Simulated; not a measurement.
All-electron atom: the ruthenium ion Ru+ in [Ar] 3d10 4s2 4p5 4d7 5d1 (not the ground configuration). Method: Dirac Kohn-Sham, exchange-only B88, spin-unpolarised, spherical densities, finite nucleus; open shells are shared between the two j in proportion to 2j + 1; Fermi nuclear charge, rms radius 4.4809 fm; computed with a radial shooting solver on a logarithmic mesh with Libxc functionals.

Normalised radial functions P(r) = r R(r) (large component), r in bohr:

r	4s1/2	4p1/2	4p3/2
0.001564	0.0587	0.0025	0.0010
0.001821	0.0670	0.0030	0.0014
0.002137	0.0768	0.0038	0.0018
0.002487	0.0872	0.0048	0.0025
0.002896	0.0988	0.0060	0.0033
0.003398	0.1123	0.0076	0.0045
0.003956	0.1262	0.0096	0.0060
0.004642	0.1421	0.0124	0.0081
0.005404	0.1581	0.0157	0.0107
0.006291	0.1747	0.0200	0.0142
0.007383	0.1924	0.0257	0.0190
0.008595	0.2089	0.0327	0.0250
0.01009	0.2247	0.0421	0.0331
0.01174	0.2373	0.0534	0.0431
0.01367	0.2461	0.0675	0.0558
0.01604	0.2492	0.0858	0.0725
0.01867	0.2442	0.1071	0.0923
0.02192	0.2281	0.1341	0.1177
0.02551	0.2001	0.1643	0.1466
0.0297	0.1578	0.1986	0.1799
0.03485	0.0963	0.2385	0.2193
0.04058	0.0219	0.2782	0.2593
0.04762	-0.0708	0.3188	0.3014
0.05543	-0.1671	0.3517	0.3372
0.06453	-0.2628	0.3733	0.3633
0.07573	-0.3494	0.3760	0.3726
0.08816	-0.4025	0.3514	0.3559
0.1035	-0.4094	0.2890	0.3031
0.1204	-0.3551	0.1903	0.2138
0.1402	-0.2347	0.0541	0.0860
0.1645	-0.0430	-0.1200	-0.0823
0.1916	0.1784	-0.2955	-0.2569
0.223	0.3990	-0.4528	-0.4192
0.2617	0.5759	-0.5621	-0.5409
0.3047	0.6387	-0.5788	-0.5751
0.3575	0.5541	-0.4799	-0.4982
0.4162	0.3236	-0.2726	-0.3114
0.4845	-0.0222	0.0231	-0.0314
0.5686	-0.4407	0.3808	0.3188
0.6619	-0.8048	0.7032	0.6446
0.7768	-1.0693	0.9595	0.9148
0.9043	-1.1607	1.0806	1.0557
1.053	-1.0936	1.0687	1.0650
1.235	-0.8968	0.9349	0.9498
1.438	-0.6569	0.7391	0.7647
1.688	-0.4158	0.5159	0.5447
1.965	-0.2366	0.3284	0.3541
2.287	-0.1175	0.1863	0.2056
2.684	-0.0477	0.0894	0.1014
3.125	-0.0170	0.0384	0.0448
3.667	-0.0046	0.0132	0.0160
4.269	-0.0011	0.0039	0.0050
4.97	-0.0002	0.0010	0.0013
5.832	0.0000	0.0002	0.0002
6.79	0.0000	0.0000	0.0000
7.968	0.0000	0.0000	0.0000
9.276	0.0000	0.0000	0.0000
10.8	0.0000	0.0000	0.0000
12.67	0.0000	0.0000	0.0000
14.75	0.0000	0.0000	0.0000
17.31	0.0000	0.0000	0.0000
20.15	0.0000	0.0000	0.0000

4s1/2: eigenvalue -91.989 eV, 3 radial nodes at r = 0.0422, 0.170, 0.480 bohr, <r> = 1.01 bohr, 90 % of the charge inside 1.47 bohr. 4p1/2: eigenvalue -64.131 eV, 2 radial nodes at r = 0.148, 0.479 bohr, <r> = 1.09 bohr, 90 % of the charge inside 1.62 bohr. 4p3/2: eigenvalue -60.643 eV, 2 radial nodes at r = 0.153, 0.492 bohr, <r> = 1.12 bohr, 90 % of the charge inside 1.66 bohr.

Time and hardware: the calculation behind this took 0.17 s (wall time) on one thread of Intel Xeon Platinum 8375C. The host was shared with other jobs, which can slow a run.
